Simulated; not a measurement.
Results of a calculation; reference values are marked as such.
Species: Cf XCIV. Configuration: [He] 2s2 2p1 (the NIST ground configuration). Level of theory: scalar-relativistic Kohn-Sham, LB94 model potential, spin-polarised, spherical densities, finite nucleus; open shells are filled with parallel spins first (spin-orbit coupling, left out, can overturn this in heavy ions); Fermi nuclear charge, rms radius 5.84 fm (estimated from 0.836 A^(1/3) + 0.57 fm) (a radial shooting solver on a logarithmic mesh with Libxc functionals).

Unscreened Slater integrals over Kohn-Sham orbitals (cm^-1). They are taken over the spin-up orbitals.

integral,value
"F0(2p,2p)",4227400
"F2(2p,2p)",1987100
"F0(2p,2s)",4046000
"G1(2p,2s)",2357800
"F0(2p,1s)",5791600
"G1(2p,1s)",1108200
"F0(2s,2s)",3947500
"F0(2s,1s)",5676000
"G0(2s,1s)",639130
"F0(1s,1s)",1.7163e+07

Derived for the open shells (J is the average intra-shell exchange parameter used in DFT+U). 2p: J = F2/5 = 397400 cm^-1.

Timing: the run behind this needed 0.1 s of wall time on one thread (processor not recorded).
